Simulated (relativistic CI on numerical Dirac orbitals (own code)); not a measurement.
## Rn76+: sensitivity of the levels to the model

Base calculation: Dirac-Coulomb-Breit CI, separate exchange-only KLI orbitals for each configuration, a model potential for QED, unscaled Slater integrals.

CI space (outside the closed core 1s2): 2s2 2p6, 2s2 2p5 3s, 2s2 2p5 3p, 2s2 2p5 3d, 2s 2p6 3s, 2s 2p6 3p, 2s 2p6 3d, 2s2 2p5 4s, 2s2 2p5 4p, 2s2 2p5 4d, 2s2 2p5 4f, 2s2 2p4 3s2, 2s2 2p4 3s 3p, 2s2 2p4 3s 3d, 2s2 2p4 3p2, 2s 2p6 4s. Levels of other configurations are missing.

Variants: (1) QED terms removed; (2) only the first 3 configurations. Shifts of the energy above 2s2 2p6 1S_0, in eV, for the lowest level and the first level of each name with at least 55 % of one term (blank where a level changes its place among those of its configuration and J or its character, or is not in the variant):

```tsv
Level	Base	Δ(1)	Δ(2)
2s2 2p6 1S_0	0.0	0.0	0.0
2s2 2p5 3s 3P°_2	11265.6	-3.9	+0.1
2s2 2p5 3s 1P°_1	11276.3	-3.9	+0.2
2s2 2p5 3p 3D_3	12237.5	+4.0	0.0
2s2 2p5 3p 1P_1	12238.4	+4.0	+0.3
2s2 2p5 3p 3P_2	12254.0	+4.0	-0.1
2s2 2p5 3p 1S_0	12325.5	+4.0	+1.1
2s2 2p5 3d 3P°_0	12430.8	+5.8	
2s2 2p5 3d 3P°_1	12442.7	+5.8	
2s2 2p5 3d 3F°_4	12610.9	+5.4	
2s2 2p5 3d 3D°_3	12632.2	+5.4	
2s2 2p5 3d 1P°_1	12665.9	+5.4	
2s2 2p5 3s 3P°_0	14078.9	-5.0	+0.5
2s2 2p5 3s 3P°_1	14082.3	-5.0	0.0
```

At this charge energies of transitions that change n are usually good to better than 1 %, and those within a shell (Δn = 0) to a few per cent.

Ionisation energy from the two ground configurations alone: base 21763.8 eV; QED terms removed 21769.7 eV. The NIST ASD value (theoretical) is 21770 eV.

LS names give the leading component of a level, which can be under half, so a name can repeat, a term be missing and a line seem to break the LS rules.

Timing: 3 timed runs behind this took 0.16 to 1.1 s of wall time each, on one thread (processor not recorded).
